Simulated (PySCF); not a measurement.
Correlation energy of U⁴⁷⁺ (uranium, charge +47)

Starting occupation: [Kr] 4d9, 4d3/2 with m_j = -3/2, -1/2, +1/2, +3/2, 4d5/2 with m_j = -3/2, -1/2, +1/2, +3/2, +5/2. All numbers are calculated (PySCF 2.14, X2C-1e with screened-nucleus spin-orbit coupling, Gaussian nucleus, in an uncontracted even-tempered set (16 s from 6.6 bohr⁻², ratio 2.8; 14 p from 8.5 bohr⁻², ratio 2.8; 9 d from 8.5 bohr⁻², ratio 2.8; 3 f from 37 bohr⁻², ratio 3)). Frozen: [Ar] 3d10; 17 electrons correlated; the 90 highest virtual spinors left out.

MP2 pair energies summed by pair of shells (mhartree):

```json
{"pair": "4d3/2-4d5/2", "energy": "-85.56", "share (%)": "23.7"}
{"pair": "4d5/2-4d5/2", "energy": "-48.22", "share (%)": "13.4"}
{"pair": "4d5/2-4p3/2", "energy": "-46.03", "share (%)": "12.8"}
{"pair": "4d3/2-4p3/2", "energy": "-34.77", "share (%)": "9.6"}
{"pair": "4d3/2-4d3/2", "energy": "-34.53", "share (%)": "9.6"}
{"pair": "4d5/2-4s1/2", "energy": "-16.40", "share (%)": "4.5"}
{"pair": "4d5/2-4p1/2", "energy": "-16.30", "share (%)": "4.5"}
{"pair": "4p1/2-4p3/2", "energy": "-15.18", "share (%)": "4.2"}
{"pair": "4p3/2-4p3/2", "energy": "-13.82", "share (%)": "3.8"}
{"pair": "4d3/2-4s1/2", "energy": "-13.31", "share (%)": "3.7"}
{"pair": "4d3/2-4p1/2", "energy": "-12.26", "share (%)": "3.4"}
{"pair": "4p3/2-4s1/2", "energy": "-10.93", "share (%)": "3.0"}
{"pair": "4p1/2-4s1/2", "energy": "-5.66", "share (%)": "1.6"}
{"pair": "4p1/2-4p1/2", "energy": "-4.30", "share (%)": "1.2"}
{"pair": "4s1/2-4s1/2", "energy": "-3.16", "share (%)": "0.9"}
```

Total MP2 correlation energy: -360.44 mhartree.

At this charge the one-electron X2C treatment keeps the bare 1/r₁₂, with no two-electron picture change or Breit term. The effect here is smaller than on the frozen 1s shell.

Run time: the PySCF run behind this took 1.6 s on one thread of Arm Neoverse V2. The host was shared with other jobs, which can slow a run. Work shared with other runs, such as the integrals, isn't counted.
